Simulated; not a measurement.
Trial structure: [SnH3]−, start shape: T-shaped.

```xyz
4

Sn    -0.4252     0.0000     0.0000
H     -0.4252     0.0000     1.7007
H     -0.4252     0.0000    -1.7007
H      1.2755     0.0000     0.0000
```
Charge -1, spin multiplicity 1.

Calculation: frozen-core CCSD(T)/def2-TZVPD with def2 ECPs, restricted as run.

After 5 energy evaluations the energy has fallen by 24.5 kcal/mol and the intended bonds are there, in a shape that is trigonal planar. The end point (D3h): first-order saddle, 932i cm⁻¹. The lowest imaginary mode moves mainly H2, H3, H4.
Followed downhill from there, the structure relaxes by a further 35.9 kcal/mol and now the bonds are those of the previous point, in a shape that is pyramidal, angles summing to 278° (now against before: H–Sn 1.79 against 1.69 Å; sorted bond angles differing by up to 27°). The end point (C3v): minimum.

Final distances Sn1–H2 1.789 Å, Sn1–H3 1.789 Å, Sn1–H4 1.789 Å; angles at Sn1 93, 93, 93°.

Frozen orbitals beyond the core potentials: 4. At the first point: The log notes that the restricted HF determinant, a minimum among restricted ones, is lowered by spin polarisation, as is common in HF with low-lying triplets, stretched bonds or diradicals. Bonds are judged by distance (1.2 times the sum of covalent radii, 1.32 for bridging hydrogen, 1.5 where pieces are held stiffly; atoms across a flat four-ring of two O, N, S or halogen bridges, and doubly bridged s-block atoms, are not joined).
